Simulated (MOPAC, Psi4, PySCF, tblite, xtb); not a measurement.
Dimer F2 ··· F2 (SMILES FF and FF), singlet at R = 3.66 Å between the centres of mass, closest contact 3.03 Å (lowest of the rigid-body minima from ten starts at GFN2-xTB). Geometry in Å and degrees:

```
F
F 1 1.3965
F 1 3.0315 2 163.89
F 3 1.3965 1 77.92 2 179.98
```

- GFN2-xTB (tblite)
- SAPT0/jun-cc-pVDZ, frozen core (Psi4)
- BLYP/def2-TZVP, counterpoise-corrected (Psi4)
- BLYP-D3(BJ)/def2-TZVP, counterpoise-corrected (Psi4)
- PBE/def2-TZVP, counterpoise-corrected (Psi4)
- PBE-D3(BJ)/def2-TZVP, counterpoise-corrected (Psi4)
- wB97X-D/def2-TZVP, counterpoise-corrected (Psi4)
- HF/aug-cc-pVTZ, counterpoise-corrected (Psi4)
- MP2/aug-cc-pVTZ = DF-MP2/aug-cc-pVTZ, frozen core, counterpoise-corrected in Psi4
- SCS-MP2/aug-cc-pVTZ = DF-SCS-MP2/aug-cc-pVTZ, frozen core, counterpoise-corrected (Psi4)
- MP2/aug-cc-pVDZ = DF-MP2/aug-cc-pVDZ, frozen core, counterpoise-corrected in Psi4
- CCSD/aug-cc-pVDZ = DF-CCSD/aug-cc-pVDZ, frozen core, counterpoise-corrected run with Psi4 1.11
- CCSD(T)/aug-cc-pVDZ = DF-CCSD(T)/aug-cc-pVDZ, frozen core, counterpoise-corrected in Psi4 1.11
- PM3, restricted, heats of formation (MOPAC)
- AM1, restricted, heats of formation (MOPAC)
- GFN1-xTB (xtb)
- RKS-B3LYP/6-31G* = PySCF with restricted B3LYP/6-31G*, spherical d, no counterpoise correction
- RHF/LANL2DZ = restricted Hartree-Fock/LANL2DZ, no counterpoise correction (PySCF)
- RKS-B3LYP/6-311+G** = restricted B3LYP/6-311+G**, spherical d, no counterpoise correction (PySCF 2.14.0)
- RHF/STO-3G = restricted Hartree-Fock/STO-3G, no counterpoise correction run with PySCF

What interaction energy does each level give?


```
method                 E_int / kcal/mol
---------------------  ----------------
PM3                               -0.98
RKS-B3LYP/6-31G*                  -0.38
PBE-D3(BJ)/def2-TZVP              -0.36
MP2/aug-cc-pVTZ                   -0.33
GFN2-xTB                          -0.30
MP2/aug-cc-pVDZ                   -0.26
RKS-B3LYP/6-311+G**               -0.24
CCSD(T)/aug-cc-pVDZ               -0.24
SCS-MP2/aug-cc-pVTZ               -0.21
PBE/def2-TZVP                     -0.20
CCSD/aug-cc-pVDZ                  -0.18
GFN1-xTB                          -0.08
AM1                               -0.07
BLYP-D3(BJ)/def2-TZVP             -0.05
SAPT0/jun-cc-pVDZ                  0.02
RHF/STO-3G                         0.02
RHF/LANL2DZ                        0.07
wB97X-D/def2-TZVP                  0.07
HF/aug-cc-pVTZ                     0.19
BLYP/def2-TZVP                     0.24
```
